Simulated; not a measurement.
Bh82+, 25 electrons, occupied as [Ar] 3d7. Calculated with a radial shooting solver on a logarithmic mesh with Libxc functionals: Dirac Kohn-Sham, PBE, spin-unpolarised, spherical densities, point nucleus; open shells fill j = l - 1/2 first.

Spin-orbit splittings of the eigenvalues, e(l+1/2) - e(l-1/2), with zeta = 2 splitting/(2l+1) and mean radii in bohr:

shell  occ.  splitting (eV)  zeta (eV)  <r> j=l-1/2  <r> j=l+1/2
2p        6            8492       5661      0.03437      0.04678
3p        6            2179       1453       0.1041       0.1242
3d        7           406.5      162.6       0.1056       0.1111
4p        0           813.2      542.1       0.2132       0.2407

Cost: the calculation behind this needed 0.09 s (wall time) on one thread (processor not recorded).
